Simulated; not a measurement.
Isolated molecules relaxed with PBE0-D4/def2-TZVP; ΔE leaves out vibrations. CCSD(T)/CBS adds triple-zeta CCSD(T) − MP2 to the extrapolated MP2 energy (def2 sets, frozen cores). Functionals use def2-TZVPP. B3LYP here is the variant with VWN-RPA as its local correlation; programs differ in this. Elements past krypton have def2 core potentials. For Se, Te outer-core shells are correlated without core-valence functions, which leaves a few kJ/mol of doubt a bond. Scalar relativity is left out up to krypton. Each species was taken in one conformer, which may not be the lowest.

Consider the formal exchange of groups at a Te–C bond: `[Se]=C[TeH]` + `CBN` → `CB(N)[TeH]` + `C=[Se]`.

`[Se]=C[TeH]`:

Cartesian coordinates in Å:
```
Se 1.496 0.105 -1.742
C 0.448 -0.198 -0.367
Te -0.976 1.112 0.343
H 0.506 -1.128 0.194
H -1.474 0.109 1.573
```

`CBN`:

Z-matrix (Å, degrees):
```
C
B 1 1.568
H 1 1.095 2 110.4
H 1 1.096 2 110.3 3 116.2
H 1 1.094 2 114.3 3 -121.9
N 2 1.392 1 122.0 3 122.1
H 2 1.202 1 121.0 3 -57.9
H 6 1.005 2 123.2 1 180.0
H 6 1.007 2 123.1 1 -0.0
```

`CB(N)[TeH]`:

Cartesian coordinates in Å:
```
C -0.721 0.116 1.264
B -0.058 0.013 -0.155
N 1.299 -0.241 -0.323
Te -1.351 0.285 -1.898
H -1.520 -0.622 1.383
H -0.001 -0.040 2.072
H -1.183 1.096 1.414
H 1.758 -0.313 -1.213
H 1.914 -0.369 0.465
H -0.137 0.075 -3.009
```

`C=[Se]`:

```xyz
4

C    -0.038    0.144   -0.008
Se    0.403   -1.538    0.081
H    -0.982    0.466   -0.439
H     0.617    0.928    0.366
```

```csv
level,ΔE (kJ/mol),difference from CCSD(T)/CBS
PBE-D4,-37.9,18.3
PBE0-D4,-49.3,6.9
B3LYP-D4,-42.8,13.4
ωB97X-V,-56.7,-0.5
ωB97M-V,-56.3,-0.1
PBE,-36.2,20.0
HF/def2-TZVPP,-64.5,-8.3
SCS-MP2/def2-TZVPP,-52.4,3.8
SCS-MP2/def2-QZVPP,-52.0,4.2
MP2/CBS(def2),-51.4,4.8
CCSD(T)/CBS,-56.2,0
```

Largest T1 diagnostic among the species: 0.015.

In def2-TZVPP, CCSD(T) changes the Hartree–Fock value by +7.5 kJ/mol (the triples alone add +3.4 kJ/mol) and MP2 changes it by +12.3 kJ/mol. From PBE to PBE0 (25 % exact exchange), in def2-TZVPP and without D4, ΔE moves by −11.5 kJ/mol.

CCSD(T)/CBS has its own doubt, a few kJ/mol and more with outer-core shells, so smaller differences from it don't rank the levels.

Wall-clock times of runs on species here (4 to 10 atoms): PBE-D4/def2-TZVPP single point (4 runs), 0.55 to 2 s each on 2 to 4 threads; B3LYP-D4/def2-TZVPP single point (4 runs), 0.7 to 3.1 s each on 2 to 4 threads; wB97M-V/def2-TZVPP single point (4 runs), 2 to 9.5 s each on 2 to 4 threads; MP2/def2-QZVPP single point (3 runs), 12 to 18 s each on 2 to 4 threads; CCSD(T)/def2-QZVPP single point, 33 s on 4 threads; PBE0-D4/def2-TZVP vibrational analysis (3 runs), 11 to 65 s each on 2 to 4 threads. They ran on various Arm Neoverse and Intel Xeon processors (where recorded). Some hosts were shared, and the program was a development build.
